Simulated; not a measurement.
Reactions of `[F][Al]([SH])[Br]`.

Gas-phase electronic energies from the program, PBE0-D4/def2-TZVP geometries. CCSD(T)/CBS adds triple-zeta CCSD(T) − MP2 to the extrapolated MP2 energy (def2 sets, frozen cores). This one scheme is used for every species. Functionals use def2-TZVPP. For Br, Ge outer-core shells are correlated without core-valence functions, which leaves a few kJ/mol of doubt a bond. Scalar relativity is left out up to krypton. Each species was taken in one conformer, which may not be the lowest.

```json
{"reaction": "`[F][Al]([SH])[Br]` + `CO[SiH2]C` → `[F][AlH][Br]` + `CO[SiH2]CS`", "ωB97X-V (kcal/mol)": "38.6"}
{"reaction": "`[F][Al]([SH])[Br]` + HBr → `[SH][Al]([Br])[Br]` + H–F", "ωB97X-V (kcal/mol)": "5.5"}
{"reaction": "`[F][Al]([SH])[Br]` + `C=C[Si](O)(O)S` → `[SH][Al]([SH])[Br]` + `C=C[Si](O)(O)F`", "ωB97X-V (kcal/mol)": "-6.2"}
{"reaction": "`[F][Al]([SH])[Br]` + NH₃ → `[NH2][Al]([F])[SH]` + HBr", "ωB97X-V (kcal/mol)": "15.8"}
{"reaction": "`[F][Al]([SH])[Br]` + `C1=NCO1` → `[SH][AlH][Br]` + `FC1=NCO1`", "ωB97X-V (kcal/mol)": "50.7"}
{"reaction": "`[F][Al]([SH])[Br]` + H₂ → `[F][AlH][SH]` + HBr", "ωB97X-V (kcal/mol)": "31.9"}
{"reaction": "`[F][Al]([SH])[Br]` + `C=C(F)S` → `[F][Al]([F])[Br]` + `C=C(S)S`", "ωB97X-V (kcal/mol)": "-21.0"}
{"reaction": "`[F][Al]([SH])[Br]` + `C[O][GeH2][C]#N` → `C[O][Al]([F])[Br]` + `N#[C][GeH2][SH]`", "ωB97X-V (kcal/mol)": "-9.7"}
{"reaction": "`[F][Al]([SH])[Br]` + `C[CH2][GeH]([F])[Cl]` → `C[CH2][Al]([F])[Br]` + `[F][GeH]([SH])[Cl]`", "ωB97X-V (kcal/mol)": "15.0"}
{"reaction": "`[F][Al]([SH])[Br]` + `C[O][Al]([F])[Cl]` → `C[O][Al]([F])[SH]` + `[F][Al]([Cl])[Br]`", "ωB97X-V (kcal/mol)": "0.8"}
```

(1) Give the CCSD(T)/CBS values in the same order. (Estimate.)

Largest T1 diagnostic: 0.015, for `C1=NCO1`.

Answers

(1) The calculation gave: 39.7, 3.9, -6.6, 16.6, 55.3, 33.5, -25.0, -9.8, 16.5, 1.0 kcal/mol.

Wall-clock times of runs on species here (2 to 13 atoms): PBE0-D4/def2-TZVPP single point (29 runs), 0.05 to 30 s each on 2 to 4 threads, plus one NVIDIA H100 GPU for one of the runs; PBE0-D4/def2-TZVP vibrational analysis (25 runs), 0.15 s to 3.5 min each on 2 to 4 threads. They ran on various AMD EPYC, Arm Neoverse and Intel Xeon processors (where recorded). Some hosts and some GPUs were shared with other jobs. The program was a development build.
